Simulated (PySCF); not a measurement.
SSn, singlet, at a GFN2-xTB geometry (such geometries of metal compounds can be far from the true shape) (core potentials on Sn).

The PySCF input:
```python
from pyscf import gto, scf, dft, tdscf

mol = gto.M(
    atom='''
Sn   -0.00000000   -0.00000000   -0.54106796
S     0.00000000    0.00000000    1.69083738
''',
    basis='def2-svp',
    ecp={'Sn': 'def2-svp'},
    verbose=4,
)

mf = dft.RKS(mol)
mf.xc = 'blyp'
mf.kernel()
td = mf.TDA()
td.nstates = 5
td.kernel()
td.analyze(verbose=3)
```

Question: Predict the excitation energies found from BLYP/def2-SVP, TDA in PySCF.

Answer: 3.09, 3.39, 3.39, 3.69, 3.69 eV

Question: Estimate the HOMO energy that BLYP/def2-SVP, TDA returns for this input.

Answer: -6.00 eV
